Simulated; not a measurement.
Consider the cleavage of the Si–Si bond: `C=C([SiH3])[SiH2][SiH3]` + `N[CH2][GeH3]` → `[SiH3]N[CH2][GeH3]` + `C=C([SiH3])[SiH3]`.

Calculated with an electronic-structure code (gas phase, PBE0-D4/def2-TZVP geometries, no zero-point term in ΔE). CCSD(T)/CBS adds triple-zeta CCSD(T) − MP2 to the extrapolated MP2 energy (def2 sets, frozen cores). Functionals use def2-TZVPP. B3LYP here is the variant with VWN-RPA as its local correlation; programs differ in this. For Ge outer-core shells are correlated without core-valence functions, which leaves a few kJ/mol of doubt a bond. Scalar relativity is left out up to krypton. Each species was taken in one conformer, which may not be the lowest.

```
        level  ΔE (eV)
        B3LYP    -0.46
HF/def2-TZVPP    -0.62
```

(1) What does CCSD(T)/CBS give? (An estimate is asked.)

Largest T1 diagnostic among the species: 0.013.

Results:

(1) The program gave: -0.44 eV. The listed levels differ from it by -0.02, -0.18 eV.

From PBE to PBE0 (25 % exact exchange), in def2-TZVPP and without D4, ΔE moves by −0.05 eV. In def2-TZVPP, CCSD(T) changes the Hartree–Fock value by +0.18 eV (the triples alone add +0.02 eV) and MP2 changes it by +0.10 eV.

CCSD(T)/CBS has its own doubt, a few kJ/mol and more with outer-core shells, so smaller differences from it don't rank the levels.

Wall-clock times of runs on species here (10 to 15 atoms): PBE0-D4/def2-TZVPP single point (4 runs), 1.8 to 4.4 s each on 2 to 4 threads, plus one NVIDIA H100 GPU for one of the runs; PBE0-D4/def2-TZVP vibrational analysis (2 runs), 2 to 2.3 min each on 2 to 4 threads. They ran on various AMD EPYC, Arm Neoverse and Intel Xeon processors (where recorded). Some hosts and some GPUs were shared, and the program was a development build.
